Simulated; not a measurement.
Reactions of C2H6FNSi, SMILES `CN(C)[Si]F`.

Program: an electronic-structure code. Geometries: PBE0-D4/def2-TZVP. ΔE: electronic, gas phase. CBS: MP2 limit from def2 TZ/QZ plus the TZ coupled-cluster correction, frozen cores. This one scheme is used for every species, atoms too. DFT in def2-TZVPP. Open shells (•) are unrestricted, without spin–orbit coupling. Spin–orbit coupling would lower the free atoms: a little for C, F, Si. Elements past krypton have def2 core potentials. Bonds to Zr are less sure, by a few kJ/mol each and by 10 to 20 or more in all where they break to atoms, as the def2 sets lack core-valence functions. One conformer a species, not always the lowest.

```
                                                                       reaction  ωB97M-V (kcal/mol)  CCSD(T)/def2-SVP (kcal/mol)
                                  `CN(C)[Si]F` + H–F → `F[Si]F` + dimethylamine               -16.0                        -12.4
                                               `CN(C)[Si]F` → `F[SiH]` + `C=NC`                63.6                         59.9
                                  `CN(C)[Si]F` + H₂S → `F[Si]S` + dimethylamine                 6.8                          8.9
                                        `CN(C)[Si]F` + NH₃ → `CN(C)[Si]N` + H–F                22.0                         21.0
`CN(C)[Si]F` + `[CH3][Zr]([F])([F])[F]` → `C[Si]F` + `C[N](C)[Zr]([F])([F])[F]`                 6.8                          2.2
                                  `CN(C)[Si]F` + H₂O → `O[Si]F` + dimethylamine                -7.8                         -5.2
                                         `CN(C)[Si]F` + H₂ → `CN(C)[SiH]` + H–F                39.1                         33.8
        `CN(C)[Si]F` + `[SiH3]N[SiH3]` → `F[Si]N([SiH3])[SiH3]` + dimethylamine                 1.5                          1.4
                                     `CN(C)[Si]F` → 2 C• + F• + 6 H• + N• + Si•              1017.6                        953.3
                                        `CN(C)[Si]F` + H₂O → `CN(C)[Si]O` + H–F                12.6                         12.7
```

(1) Give the CCSD(T)/CBS values in the same order. (An estimate is asked.)

Largest T1 diagnostic: 0.017, for `[CH3][Zr]([F])([F])[F]`.

Answers

(1) The calculation gave: -13.7, 62.8, 7.5, 20.5, 5.9, -5.7, 36.9, 1.8, 1012.4, 12.2 kcal/mol.

Wall times of runs on species here (2 to 13 atoms): CCSD(T)/def2-SVP single point (20 runs), 0.1 to 9.5 s each on 2 to 4 threads, plus one NVIDIA H100 GPU for one of the runs; B97M-V/def2-TZVPP single point (20 runs), 0.15 to 13 s each on 2 to 4 threads, plus one NVIDIA H100 GPU for one of the runs; PBE0-D4/def2-TZVP relaxation (20 runs), 0.15 to 63 s each on 2 to 4 threads, plus one NVIDIA H100 GPU for one of the runs; PBE0-D4/def2-TZVP vibrational analysis (20 runs), 0.15 s to 3.4 min each on 2 to 4 threads, plus one NVIDIA H100 GPU for one of the runs. They ran on various AMD EPYC, Arm Neoverse and Intel Xeon processors (where recorded). Some hosts and some GPUs were shared with other jobs. The program was a development build.
